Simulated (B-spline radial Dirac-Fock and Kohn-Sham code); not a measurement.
The Lγ1 (L2-N4) line from Pb to Cm

Level of theory: ΔSCF Dirac-Fock with Breit, self-energy and vacuum polarisation, finite nucleus, configuration average; a radial atomic solver. Free neutral atoms. No correlation.

| Z | element | energy (eV) | wavelength (Å) |
| --- | --- | --- | --- |
| 82 | Pb | 14760.3 | 0.83999 |
| 83 | Bi | 15243.5 | 0.81336 |
| 84 | Po | 15738.6 | 0.78777 |
| 85 | At | 16245.7 | 0.76318 |
| 86 | Rn | 16765.1 | 0.73954 |
| 87 | Fr | 17297.2 | 0.71679 |
| 88 | Ra | 17842.5 | 0.69488 |
| 89 | Ac | 18401.2 | 0.67378 |
| 90 | Th | 18973.7 | 0.65345 |
| 91 | Pa | 19561.4 | 0.63382 |
| 92 | U | 20163.3 | 0.61490 |
| 93 | Np | 20780.5 | 0.59664 |
| 94 | Pu | 21413.5 | 0.57900 |
| 95 | Am | 22062.4 | 0.56197 |
| 96 | Cm | 22727.7 | 0.54552 |

Q: How well does Moseley's law, √E linear in Z, describe these energies?

A: A straight-line fit gives √(E/eV) = 2.0888·(Z − 23.97). The slope squared is 0.3207 Ry, against 0.1875 Ry for a hydrogen-like ion. The residuals, fit less computed, are Pb -68.4, Bi -40.9, Po -16.5, At +4.6, Rn +22.2, Fr +35.6, Ra +44.7, Ac +49.1, Th +48.4, Pa +41.3, U +28.7, Np +9.5, Pu -16.9, Am -50.3, Cm -91.5 eV.
